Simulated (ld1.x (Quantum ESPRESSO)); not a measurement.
## Building the PAW potential for phosphorus (PBEsol, non-relativistic).

P, PAW, made with ld1.x (Quantum ESPRESSO) 7.5 (PBEsol, non-relativistic). Core [Ne], reference 3s2 3p3. Waves: 3s (bound): rcut 1.30, rcutus 1.40 bohr; 3s channel at -0.5 Ry: rcut 1.30, rcutus 1.40 bohr; 3p (bound): rcut 1.90, rcutus 2.15 bohr; 3p channel at 0.75 Ry: rcut 1.90, rcutus 2.15 bohr; 3d channel at 0.2 Ry: rcut 1.40, rcutus 1.65 bohr; 3d channel at 2.75 Ry: rcut 1.40, rcutus 1.65 bohr. Local part: all-electron potential smoothed inside 1.30 bohr (lloc = -1). Core correction: Bessel-smoothed model core, default radius (core density twice the valence density). Augmentation charge: BESSEL, radius 1.05 bohr.

All-electron outer shells of the reference configuration (PBEsol, non-relativistic, ld1.x):

```tsv
shell	level (eV)	outermost node (bohr)	outermost maximum (bohr)
2p	-124.35	–	0.36
3s	-13.84	0.66	1.58
3p	-5.49	0.64	1.83
```

**Question.** Does the generator finish with these settings?

**Answer.** No. ld1.x (Quantum ESPRESSO) 7.5 stopped with "new_paw_hamiltonian: negative rho": the spherical valence density built from the smooth waves and the augmentation charge turned negative at some radius.

Run time: the calculation behind this lasted 0.09 s of wall time on one thread (processor not recorded).
